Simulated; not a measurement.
Ir3+, 74 electrons, occupied as [Kr] 4d10 4f14 5s2 5p5.75 5d6 6s0.25 (fractional occupations, a model configuration).

Calculated with a radial shooting solver on a logarithmic mesh with Libxc functionals: scalar-relativistic Kohn-Sham, PBE, spin-polarised, spherical densities, finite nucleus; open shells are filled with parallel spins first (spin-orbit coupling, left out, can overturn this in heavy ions); Fermi nuclear charge, rms radius 5.4032 fm.

Energy parts (hartree):
| part | energy |
|---|---|
| total | -17821.6051 |
| kinetic | 19804.7429 |
| electron-nucleus | -44125.7326 |
| Hartree | 6844.5001 |
| exchange-correlation | -345.1155 |

Orbitals (lengths in bohr, moments of r in powers of bohr):
orbital  occ.  eigenvalue (hartree)       <r^4>      <r>
1s up       1             -2797.876   4.812e-07  0.01744
1s down     1             -2797.875   4.812e-07  0.01744
2s up       1             -490.4962  0.00007125  0.07362
2s down     1             -490.4851  0.00007125  0.07362
2p up       3             -426.4046  0.00005701  0.06624
2p down     3             -426.3952  0.00005701  0.06624
3s up       1             -115.6647    0.002592   0.1905
3s down     1             -115.6603    0.002592   0.1905
3p up       3             -96.91418    0.002822   0.1913
3p down     3             -96.90919    0.002822   0.1913
3d up       5             -76.24229    0.002173   0.1733
3d down     5             -76.23403    0.002173   0.1733
4s up       1             -25.64246     0.05919   0.4234
4s down     1             -25.63104     0.05917   0.4234
4p up       3             -19.48997     0.07902   0.4505
4p down     3             -19.47918     0.07892   0.4505
4d up       5             -11.92480      0.1121   0.4785
4d down     5             -11.91213      0.1115   0.4782
5s up       1              -4.84738       1.661   0.9769
5s down     1              -4.75873       1.623   0.9710
4f up       7              -3.51818      0.2649   0.5357
4f down     7              -3.49782      0.2548   0.5328
5p up       3              -3.25447       3.049    1.125
5p down  2.75              -3.14486       2.996    1.118
5d up       5              -1.44091       11.85    1.524
5d down     1              -1.31700       12.81    1.540
6s up    0.25              -1.20414       54.98    2.355
6s down     0              -1.12037       60.69    2.412
6p up       0              -0.86665       120.1    2.861
6p down     0              -0.80476       134.1    2.939

The highest occupied level is 6s up at -32.766 eV. Spin moment in Bohr magnetons: 4.5. The spin density at the nucleus is 25.23 e/bohr^3 (1s -0.49, 2s -2.23, 3s 0.34, 4s 2.89, 5s -24.75, 6s 49.47).

Time and hardware: the run behind this took 0.4 s of wall time on one thread (processor not recorded).
